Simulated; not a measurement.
```yaml
crystal:
  periodic: [false, false, false]
  atoms:
    - {symbol: C, position_ang: [1.029048, 0.117207, -0.829483]}
    - {symbol: C, position_ang: [0.428671, -0.158027, -0.111788]}
    - {symbol: F, position_ang: [0.680868, -0.864800, 0.376890]}
    - {symbol: C, position_ang: [-0.423990, 0.143638, 0.097280]}
    - {symbol: F, position_ang: [-0.736627, 0.727607, -0.396501]}
    - {symbol: C, position_ang: [-0.986755, -0.106518, 0.676603]}
    - {symbol: F, position_ang: [-1.811657, 0.262920, 0.797041]}
    - {symbol: F, position_ang: [-0.683599, -0.649614, 1.399265]}
    - {symbol: H, position_ang: [0.668007, 0.572318, -1.282728]}
    - {symbol: H, position_ang: [1.467205, -0.186558, -0.812852]}
basis:
  gaussian: {orbitals: def2-TZVPP}
hamiltonian: {xc: {name: HSE06}, dispersion: d4, pseudopotentials: {relativity: none}}
scf: {lower_state_search: light}
output: {forces: true}
```

```sh
$ dft run in.yaml --threads 8 --pin off --events-out ev --progress --plain --max-ram 18278MiB
```

It prints (some lines left out):

```
Functional definition: HSE06
1462 factors; their error is unknown
81 factors; integrals over basis functions are off by at most 2.1e-7 eV
mean field evaluation 1: about -14862.2041 eV, gradient 1.7e2 eV
mean field evaluation 2: about -14715.3862 eV, gradient 2.9e2 eV
mean field evaluation 4: about -14901.5696 eV, gradient 3.0e1 eV
mean field evaluation 8: about -14902.7741 eV, gradient 1.3e-1 eV
mean field evaluation 16: about -14902.8138 eV, gradient 8.9e-3 eV
mean field -14902.81379824 eV, -547.6683055953 hartree, gradient 3.4e-5 eV, S^2 0.000000; 0 other end points of the search recorded, 0 dependent functions left out
reference -14902.81382846 eV, -547.6683067060 hartree; 31, 31 occupied and 245, 245 virtual orbitals, 1462 factors
Total energy: -14902.98682990 eV, -547.6746643917 hartree
Atom 0 at     1.029048     0.117207    -0.829483 Å, force   -51.988863    72.893266   -30.904436 eV/Å
Atom 1 at     0.428671    -0.158027    -0.111788 Å, force    22.858280    16.486421   -19.240515 eV/Å
Atom 2 at     0.680868    -0.864800     0.376890 Å, force    36.922716   -82.532386    53.766609 eV/Å
Atom 3 at    -0.423990     0.143638     0.097280 Å, force    53.031600   -25.238324     4.065512 eV/Å
Atom 4 at    -0.736627     0.727607    -0.396501 Å, force   -56.979834   118.341850  -102.426894 eV/Å
Atom 5 at    -0.986755    -0.106518     0.676603 Å, force   -30.104152   -40.498076    46.023637 eV/Å
Atom 6 at    -1.811657     0.262920     0.797041 Å, force   -82.563147    33.470046    11.935971 eV/Å
Atom 7 at    -0.683599    -0.649614     1.399265 Å, force    14.933721   -43.787204    60.054603 eV/Å
Atom 8 at     0.668007     0.572318    -1.282728 Å, force   -13.188255    22.249507   -23.512043 eV/Å
Atom 9 at     1.467205    -0.186558    -0.812852 Å, force   107.077934   -71.385099     0.237555 eV/Å
Dipole moment:    -0.466552    -0.100262     0.298864 e Å
```

Problem. What is wrong with this run?

Solution. The geometry is squeezed to about two thirds of its size. The run converged. The result belongs to that input, not to the molecule as meant.

HSE06 is defined as in plane-wave codes.
